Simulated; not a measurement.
The gradient vanishes at this geometry of CCl(CH3) (point group Cs).

```xyz
6

C     -0.0396     0.0000     0.8843
Cl     0.1206     0.0000     2.4820
C     -0.1042     0.0000    -0.5289
H      0.9942     0.0000    -0.7382
H     -0.4854    -0.9138    -1.0496
H     -0.4854     0.9138    -1.0496
```
Charge 0, spin multiplicity 1.

Task: A frequency calculation with PBE-D3(BJ)/def2-TZVP, restricted follows. What does it show?

Result: First-order saddle, 620i cm⁻¹. Harmonic wavenumbers (cm⁻¹): 620i, 300, 656, 819, 879, 1215 (the lowest ones). The lowest imaginary mode moves mainly C1, H5, H6. Stepping along it and relaxing lowers the energy by 2.17 eV: the bonds are kept, in a shape that is bent, 110° (that point against this one: C–Cl 1.72 against 1.61 Å; C–C 1.48 against 1.41 Å; sorted bond angles differing by up to 67°), and the point group is then C1 (minimum). The finite-difference Hessian keeps the D3 coordination weights fixed. The multiplicity was held at 1; other spin states were not compared, and one may lie lower.
